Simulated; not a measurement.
Species: InF$_{3}$ (charge 0, triplet). 
Geometry from a B3LYP-D3(BJ)/def2-TZVP optimisation:
```xyz
4

In    -0.0975    -0.2383    -0.3262
F     -1.6985    -0.6329     0.7488
F      0.6395     1.7392     0.0902
F      1.5897     0.1909     0.9371
```
Charge 0, spin multiplicity 3. This is an excited state; the ground state of the molecule is a closed-shell singlet.

Computed values are from the program. Correlated levels leave the core frozen; radicals and triplets are spin-unrestricted; no spin-orbit term is included. Frozen are the shells of the preceding noble gas and the d and f shells that filled before the atom's block. Elements after Kr use the def2 effective core potentials (scalar-relativistic).

| Property | Value |
|---|---|
| dipole moment | 3.57 D at CCSD(T)/def2-SVPD |
| zero-point energy | 2.5 kcal/mol at B3LYP-D3(BJ)/def2-TZVP, harmonic |
| highest harmonic wavenumber | 548 cm⁻¹ at B3LYP-D3(BJ)/def2-TZVP |
| T1 diagnostic | 0.025 at CCSD/def2-TZVPP |

In def2-SVPD, as in the largest basis, the Hartree-Fock reference is not the lowest determinant (it is unstable); the CCSD(T) dipole moment is built on this unstable reference.
